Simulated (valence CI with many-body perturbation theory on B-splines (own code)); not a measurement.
## Es LXVII: electric-dipole lines

Calculated by valence CI with perturbative core correlation (CI+MBPT): five valence electrons over a frozen Dirac-Fock core [Ar] 3d10, radial functions for each j: 9 s, 9 p, 8 d, 6 f, 3 g, 1 h, with the one-electron correlation potential Σ1, the two-electron term Σ2, the three-electron term Σ3, Breit, model QED; selected CI, second order for the rest (own B-spline code, finite nucleus).

No measured spectrum was set against this ion. As an estimate, large intervals hold to a few tenths of a per cent, small ones and those within an open d or f shell to about a per cent. Among the levels kept, up to 540 cm⁻¹ of a level comes from second order outside the variational space, and about a tenth of that is noise between levels of different J, which matters for small intervals.

Lines 151 to 200 of 223 in falling wavelength, among levels below 1089.6 eV, chosen from the strongest by gf and those to the six lowest levels. Wavelengths and rates use the calculated energies. Electric multipoles are in the length gauge, E1 and E2 with the static RPA response of the core. Weak lines are less certain than strong ones. Lines between different terms over intervals too small for the method are left out, as are lines whose strength nearly cancels. Where a level lies close to another of its J and parity, the split of strength between their lines is uncertain. The highest levels of a list are the least certain.

Levels are named by their leading jj configuration (3d3/2^4 stands for four electrons in 3d with j = 3/2), which in mixed levels can hold well under half, so a name can repeat and another be missing. Letters in brackets count levels of one name in rising energy.

```csv
λ vac (Å),Upper,Lower,A (s⁻¹),log gf,Branch %
32.89,(4s 4p1/2^2 4p3/2 4d5/2) J=3/2 [b],(4s 4p1/2^2 4p3/2^2) J=5/2,5.24e+10,-1.47,1.0
32.65,(4s^2 4p1/2 4p3/2 4f5/2) J=9/2,(4s^2 4p1/2 4p3/2 4d3/2) J=7/2,1.80e+12,0.46,99.6
32.57,(4s 4p1/2^2 4p3/2 4d5/2) J=5/2 [b],(4s 4p1/2^2 4p3/2^2) J=5/2,7.86e+10,-1.12,1.4
32.57,(4s^2 4p1/2 4p3/2 4f5/2) J=5/2 [c],(4s^2 4p1/2 4p3/2 4d3/2) J=7/2,2.59e+10,-1.61,0.3
32.28,(4s^2 4p1/2 4d3/2 4d5/2) J=3/2 [b],(4s^2 4p1/2 4p3/2 4d3/2) J=3/2 [a],4.57e+10,-1.54,0.4
31.86,(4s^2 4p1/2 4p3/2 4f5/2) J=5/2 [c],(4s^2 4p1/2 4p3/2 4d3/2) J=5/2 [a],1.05e+11,-1.02,1.3
29.41,(4s^2 4p1/2 4p3/2 4f5/2) J=5/2 [a],(4s 4p1/2^2 4p3/2^2) J=3/2,5.27e+10,-1.39,2.4
28.34,(4s^2 4p1/2 4p3/2 4f5/2) J=5/2 [c],(4s 4p1/2^2 4p3/2^2) J=3/2,5.64e+10,-1.39,0.7
23.84,(4s 4p1/2^2 4p3/2 4d3/2) J=5/2 [a],(4s^2 4p1/2^2 4d5/2) J=5/2,8.29e+08,-3.37,0.6
23.80,(4s 4p1/2^2 4p3/2 4d3/2) J=3/2 [a],(4s^2 4p1/2^2 4d5/2) J=5/2,7.91e+07,-4.57,0.0
23.47,(4s 4p1/2^2 4p3/2 4d3/2) J=7/2,(4s^2 4p1/2^2 4d5/2) J=5/2,5.97e+10,-1.40,44.9
22.86,(4s 4p1/2^2 4p3/2 4d3/2) J=3/2 [b],(4s^2 4p1/2^2 4d5/2) J=5/2,8.63e+09,-2.57,0.2
22.55,(4s 4p1/2^2 4p3/2 4d3/2) J=5/2 [b],(4s^2 4p1/2^2 4d5/2) J=5/2,6.32e+09,-2.54,0.1
21.40,(4s^2 4p3/2^3) J=3/2,(4s^2 4p1/2^2 4d5/2) J=5/2,2.14e+08,-4.23,3.3
20.57,(4s^2 4p1/2 4d3/2^2) J=5/2,(4s^2 4p1/2^2 4d5/2) J=5/2,1.51e+07,-5.24,0.0
20.18,(4s 4p1/2 4p3/2^3) J=3/2,(4s^2 4p1/2 4p3/2^2) J=1/2,9.31e+10,-1.64,2.0
19.89,(4s 4p1/2^2 4p3/2 4d3/2) J=5/2 [a],(4s^2 4p1/2^2 4d3/2) J=3/2,2.88e+10,-1.99,22.2
19.86,(4s 4p1/2^2 4p3/2 4d3/2) J=3/2 [a],(4s^2 4p1/2^2 4d3/2) J=3/2,2.11e+11,-1.30,59.4
19.86,(4s 4p1/2^2 4p3/2 4d5/2) J=5/2 [a],(4s^2 4p1/2^2 4d5/2) J=5/2,9.14e+11,-0.49,53.1
19.84,(4s 4p1/2^2 4p3/2 4d3/2) J=1/2 [a],(4s^2 4p1/2^2 4d3/2) J=3/2,7.27e+09,-3.07,7.1
19.84,(4s 4p1/2 4p3/2^3) J=3/2,(4s^2 4p1/2 4p3/2^2) J=5/2,1.44e+11,-1.47,3.0
19.79,(4s 4p1/2^2 4p3/2^2) J=5/2,(4s^2 4p1/2^2 4p3/2) J=3/2,1.37e+12,-0.32,95.8
19.63,(4s 4p1/2^2 4p3/2 4d5/2) J=7/2 [a],(4s^2 4p1/2^2 4d5/2) J=5/2,2.73e+11,-0.90,19.0
19.59,(4s 4p1/2 4p3/2^3) J=3/2,(4s^2 4p1/2 4p3/2^2) J=3/2,4.47e+12,0.01,94.8
19.59,(4s 4p1/2^2 4p3/2 4d5/2) J=3/2 [a],(4s^2 4p1/2^2 4d5/2) J=5/2,5.41e+11,-0.90,14.1
19.43,(4s^2 4p1/2 4d3/2^2) J=3/2,(4s^2 4p1/2^2 4d5/2) J=5/2,6.50e+10,-1.83,0.3
19.32,(4s 4p1/2^2 4p3/2 4d5/2) J=7/2 [b],(4s^2 4p1/2^2 4d5/2) J=5/2,4.31e+12,0.29,83.5
19.20,(4s 4p1/2^2 4p3/2 4d3/2) J=3/2 [b],(4s^2 4p1/2^2 4d3/2) J=3/2,3.35e+12,-0.13,94.7
19.08,(4s 4p1/2^2 4p3/2^2) J=1/2,(4s^2 4p1/2^2 4p3/2) J=3/2,3.40e+12,-0.43,97.7
19.02,(4s 4p1/2^2 4p3/2^2) J=3/2,(4s^2 4p1/2^2 4p3/2) J=3/2,6.31e+12,0.14,98.1
18.98,(4s 4p1/2^2 4p3/2 4d5/2) J=3/2 [b],(4s^2 4p1/2^2 4d5/2) J=5/2,4.02e+12,-0.06,77.1
18.98,(4s 4p1/2^2 4p3/2 4d3/2) J=5/2 [b],(4s^2 4p1/2^2 4d3/2) J=3/2,6.98e+12,0.35,98.0
18.95,(4s 4p1/2^2 4p3/2 4d3/2) J=1/2 [b],(4s^2 4p1/2^2 4d3/2) J=3/2,5.59e+12,-0.22,96.8
18.88,(4s 4p1/2^2 4p3/2 4d5/2) J=5/2 [b],(4s^2 4p1/2^2 4d5/2) J=5/2,3.51e+12,0.05,63.7
18.16,(4s^2 4p3/2^3) J=3/2,(4s^2 4p1/2^2 4d3/2) J=3/2,2.41e+09,-3.32,37.4
17.78,(4s^2 4p1/2 4d3/2 4d5/2) J=7/2,(4s^2 4p1/2^2 4d5/2) J=5/2,1.22e+06,-6.33,0.0
17.71,(4s^2 4p1/2 4d3/2 4d5/2) J=5/2,(4s^2 4p1/2^2 4d5/2) J=5/2,3.10e+11,-1.06,25.0
17.71,(4s^2 4p1/2 4p3/2 4d3/2) J=5/2 [a],(4s^2 4p1/2^2 4p3/2) J=3/2,7.76e+09,-2.66,19.8
17.67,(4s^2 4p1/2 4p3/2 4d3/2) J=3/2 [a],(4s^2 4p1/2^2 4p3/2) J=3/2,6.04e+11,-0.95,90.1
17.67,(4s^2 4p1/2 4p3/2 4d3/2) J=1/2 [a],(4s^2 4p1/2^2 4p3/2) J=3/2,2.79e+09,-3.58,7.2
17.60,(4s^2 4p1/2 4d3/2 4d5/2) J=3/2 [a],(4s^2 4p1/2^2 4d5/2) J=5/2,1.20e+11,-1.65,8.7
17.56,(4s^2 4p1/2 4d3/2^2) J=5/2,(4s^2 4p1/2^2 4d3/2) J=3/2,5.12e+12,0.15,98.3
17.15,(4s^2 4p1/2 4p3/2 4f5/2) J=7/2 [a],(4s^2 4p1/2^2 4d5/2) J=5/2,5.48e+12,0.29,86.9
17.15,(4s^2 4p1/2 4p3/2 4f5/2) J=5/2 [a],(4s^2 4p1/2^2 4d5/2) J=5/2,1.13e+12,-0.52,51.6
17.13,(4s^2 4p1/2 4p3/2 4f5/2) J=7/2 [b],(4s^2 4p1/2^2 4d5/2) J=5/2,4.10e+12,0.16,86.6
17.08,(4s^2 4p1/2 4p3/2 4f5/2) J=3/2,(4s^2 4p1/2^2 4d5/2) J=5/2,2.54e+11,-1.35,21.4
17.07,(4s^2 4p1/2 4p3/2 4f5/2) J=5/2 [b],(4s^2 4p1/2^2 4d5/2) J=5/2,8.30e+12,0.34,92.1
17.04,(4s 4p1/2^2 4p3/2 4d5/2) J=5/2 [a],(4s^2 4p1/2^2 4d3/2) J=3/2,1.08e+08,-4.55,0.0
16.96,(4s^2 4p1/2 4p3/2 4d3/2) J=5/2 [b],(4s^2 4p1/2^2 4p3/2) J=3/2,1.31e+13,0.53,99.9
16.89,(4s^2 4p1/2 4d3/2^2) J=1/2,(4s^2 4p1/2^2 4d3/2) J=3/2,1.24e+13,0.02,99.2
```

Task: How does gf follow from A for the line at 23.80 Å?

Result: gf = 1.4992 × (2J+1)_upper × A / σ², with σ = 4200962 cm⁻¹ and 2J+1 = 4: gf = 2.69e-05.

The calculation behind this took 3.9 min of wall time on one thread of Intel Xeon Platinum 8488C (Sapphire Rapids). The host was shared with other jobs, which can slow a run.
